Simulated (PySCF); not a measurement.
**C10H12O: 1,3-butadiene and phenol**

The system is a cluster of 1,3-butadiene and phenol, neutral, singlet.

Parts: 1 = 1,3-butadiene (C=CC=C), atoms 1–10; 2 = phenol (Oc1ccccc1), atoms 11–23.

Coordinates in Å:
```
C1     -1.827    0.131    0.000
C2     -0.606   -0.394    0.000
C3      0.606    0.394    0.000
C4      1.827   -0.131    0.000
H5     -2.714   -0.479    0.002
H6     -1.980    1.198   -0.001
H7     -0.474   -1.469    0.000
H8      0.475    1.469    0.001
H9      1.982   -1.198   -0.002
H10     2.712    0.481    0.002
O11    -2.357   -0.002    3.601
C12    -0.996   -0.024    3.600
C13    -0.277   -1.213    3.599
C14     1.106   -1.185    3.601
C15     1.780    0.024    3.601
C16     1.062    1.209    3.599
C17    -0.319    1.191    3.600
H18    -2.699   -0.904    3.599
H19    -0.803   -2.159    3.598
H20     1.658   -2.113    3.601
H21     2.859    0.043    3.602
H22     1.582    2.155    3.599
H23    -0.893    2.104    3.600
```

The parts are rigid, face to face. Here part 2 stands at height 3.6 Å (along z), slip 0 Å (along x) and twist 0° (about its own z axis). The slip is then varied.

These are computed values: PBE0-D3(BJ)/def2-SVP interaction energy, counterpoise and uncorrected, gas phase (PySCF). The geometry comes from GFN2-xTB.

Energies in kJ/mol, cluster less frozen parts; CP is counterpoise-corrected. Electrostatic, Pauli, orbital and dispersion terms sum to the uncorrected value; Pauli holds the exchange-correlation of the frozen density too, and orbital the superposition error (at most 5.5 kJ/mol here).

(1) The points computed are slip (Å) = 0, 0.4, 0.8, 1.2, 1.6, 2, 2.6, 3.4. At which is the CP energy lowest, and how does the curve run?

Results:

(1) At 0.8, with -10.1 kJ/mol.
```csv
slip (Å),CP,electrostatic,Pauli,orbital,dispersion
0,-8.9,1.3,5.3,-6.3,-14.6
0.4,-9.9,1.3,4.5,-6.8,-14.3
0.8,-10.1,1.3,3.8,-6.8,-13.9
1.2,-9.4,1.3,3.4,-6.2,-13.2
1.6,-8.5,1.2,3.2,-5.5,-12.4
2,-8.0,0.9,3.0,-5.2,-11.4
2.6,-7.7,0.5,2.3,-4.9,-9.8
3.4,-6.3,0.5,1.3,-4.0,-7.5
```

The 8 runs took 11 min in all, one thread each of Arm Neoverse N1 on a shared host, launched as `OMP_NUM_THREADS=1 python cluster_run.py task.json out`.
